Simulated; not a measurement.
Stretching the Cd1–H2 bond in CdH4Si (SMILES [SiH3][CdH]) (multiplicity 1 held, fragments rigid). Energies count from the point at 1.699 Å.
Geometry at that point (charge 0, multiplicity 1):
```csv
atom,x (Å),y (Å),z (Å)
Cd,-0.5664,-0.3105,-0.0798
H,-2.0453,-1.1213,-0.2881
Si,1.6349,0.8963,0.2303
H,2.2491,0.5938,1.5500
H,1.4709,2.3720,0.1537
H,2.6257,0.5132,-0.8099
```

R- and RO- levels are restricted; in cc, def2 and unpolarised 6-31G sets they are followed outwards from rest. Active spaces are followed from a long bond inwards. Curves can end on different states.

Correlated levels freeze the cores.

The values were computed with an electronic-structure code (Gaussian orbitals). Values without a source in brackets are computed. In def2 rows elements past Kr take small-core potentials, without spin–orbit coupling.

R-PBE/def2-TZVPP gives 89.78 kcal/mol for the energy at R = 5.438 Å.

### Question
How do the other levels lie against it? Give each less PBE: R-r2SCAN/def2-TZVPP, R-B3LYP/def2-TZVPP, R-wB97X-V/def2-TZVPP, R-MP2/def2-TZVPP, R-CCSD(T)/def2-TZVPP, SC-NEVPT2 on CASSCF(2,2)/def2-TZVPP, FIC-MRCISD+Q on CASSCF(2,2)/def2-TZVPP.

### Answer
R-r2SCAN/def2-TZVPP 8.54; R-B3LYP/def2-TZVPP 8.33; R-wB97X-V/def2-TZVPP 38.99; R-MP2/def2-TZVPP 17.66; R-CCSD(T)/def2-TZVPP -43.05; SC-NEVPT2 on CASSCF(2,2)/def2-TZVPP -21.56; FIC-MRCISD+Q on CASSCF(2,2)/def2-TZVPP -18.29 kcal/mol. 4 of 7 lie above PBE; the widest gap is to R-CCSD(T)/def2-TZVPP. At this distance R-CCSD(T) lies far below both multireference levels, which is a failure of restricted coupled cluster on a broken bond and not the bond's true energy.

Doubts at one or more of the structures used: a restricted determinant that unrestricted orbitals would lower (R-PBE/def2-TZVPP, R-r2SCAN/def2-TZVPP, R-B3LYP/def2-TZVPP, R-wB97X-V/def2-TZVPP, R-MP2/def2-TZVPP, R-CCSD(T)/def2-TZVPP); other coupled-cluster roots lie near (R-CCSD(T)/def2-TZVPP); T1 above 0.05 (R-CCSD(T)/def2-TZVPP).

The program is a code for electronic structure.
